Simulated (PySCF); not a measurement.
Identify the unknown among the candidates.

All candidates are C4H12NPSi.

* UV, strongest line: among the 8 lowest singlet transitions: S2 at 6.21 eV (200 nm, f = 0.090) [TDDFT CAM-B3LYP/def2-SVPD]
* 13C NMR: chemical shifts (computed TMS as zero) by class: 189.2 (1 C), 46.0 (1 C), 20.7 (2 C) ppm [GIAO PBE0/pcSseg-1]
* Dipole: 2.20 D [CAM-B3LYP/def2-SVPD]
* Polarisability: 113.1 au [CAM-B3LYP/def2-SVPD]
* NMR, other nuclei: isotropic shieldings of nuclei other than C and H, by class: -99 (1 N), 393 (1 Si), 612 (1 P) ppm [GIAO PBE0/pcSseg-1]
* Rotational structure: rotational constants A, B, C: 3.663, 0.700, 0.611 GHz [GFN2-xTB]

Electronic properties: PySCF, gas phase, density fitting. Levels stand in brackets. Geometry: GFN2-xTB, one conformer, isolated molecule. NMR values are class means; diastereotopic atoms form classes of their own.

Problem. Which candidate is it?
A. `CC(C)/C=N/[SiH2]P`
B. `CN([SiH2]P)C1CC1`
C. `C=CCN(C)[SiH2]P`
D. `CCC/C=N/[SiH2]P`

Solution. A. It is `CC(C)/C=N/[SiH2]P`. Numbering: `[CH3:1][CH:2]([CH3:3])/[CH:4]=[N:5]/[SiH2:6][PH2:7]`. 4 carbons fall into 3 classes; from least to most shielded: C=N carbon [C4] (189.2 ppm), sp3 CH carbon [C2] (46.0 ppm), methyl carbon [C1/C3] (20.7 ppm, 2 C). The other shieldings belong to: -99 ppm, C=N nitrogen [N5]; 393 ppm, SiH2 silicon [Si6]; 612 ppm, three-coordinate phosphorus [P7]. The optimised geometry has point group C1 and is an asymmetric top.

The others, at the same levels:
- `CCC/C=N/[SiH2]P` fails: it has 4 carbon classes against 3; its computed 13C shifts are 185.2 (1 C), 49.2 (1 C), 21.7 (1 C), 15.3 (1 C) ppm, static isotropic polarisability is 111.3 au (against 113.1 au) and rotational constant A is 2.655 GHz (against 3.663 GHz).
- `CN([SiH2]P)C1CC1` fails: its computed 13C shifts are 35.9 (1 C), 32.4 (1 C), 1.8 (2 C) ppm, strongest line among the 8 lowest singlet transitions is S8 at 6.81 eV (182 nm, f = 0.034) (against S2 at 6.21 eV) and static isotropic polarisability is 106.3 au (against 113.1 au).
- `C=CCN(C)[SiH2]P` fails: it has 4 carbon classes against 3; its computed 13C shifts are 142.6 (1 C), 122.6 (1 C), 59.9 (1 C), 40.0 (1 C) ppm, strongest line among the 8 lowest singlet transitions is S5 at 6.72 eV (185 nm, f = 0.032) (against S2 at 6.21 eV) and static isotropic polarisability is 108.3 au (against 113.1 au).

Each candidate is one conformer, not necessarily the lowest. Dipoles, sizes and rotational constants follow the conformer. The torsions of the flexible species, by atom-mapped SMILES:
- `[CH3:1][CH:2]([CH3:3])/[CH:4]=[N:5]/[SiH2:6][PH2:7]`: C1–C2–C4–N5 -105°, C4–N5–Si6–P7 -108°, H–P7–Si6–N5 93°, H–P7–Si6–N5 -174°
- `[CH3:1][CH2:2][CH2:3]/[CH:4]=[N:5]/[SiH2:6][PH2:7]`: C1–C2–C3–C4 66°, C2–C3–C4–N5 -111°, C4–N5–Si6–P7 -97°, H–P7–Si6–N5 -61°, H–P7–Si6–N5 -154°
- `[CH3:1][N:2]([SiH2:3][PH2:4])[CH:5]1[CH2:6][CH2:7]1`: C1–N2–Si3–P4 23°, C1–N2–C5–C6 63°, H–P4–Si3–N2 173°, H–P4–Si3–N2 -95°
- `[CH2:1]=[CH:2][CH2:3][N:4]([CH3:5])[SiH2:6][PH2:7]`: C1–C2–C3–N4 -121°, C2–C3–N4–C5 -80°, C3–N4–Si6–P7 31°, H–P7–Si6–N4 -96°, H–P7–Si6–N4 171°

Wall times with 19 atoms in the input: PBE0/pcSseg-1 NMR shielding (4 runs), 39 to 57 s each; TDDFT CAM-B3LYP/def2-SVPD (4 runs), 60 s to 1.9 min each. They ran on one thread of Arm Neoverse N1 or Arm Neoverse V1. Each time covers all that its run computed. The hosts were shared, so the times are rough.
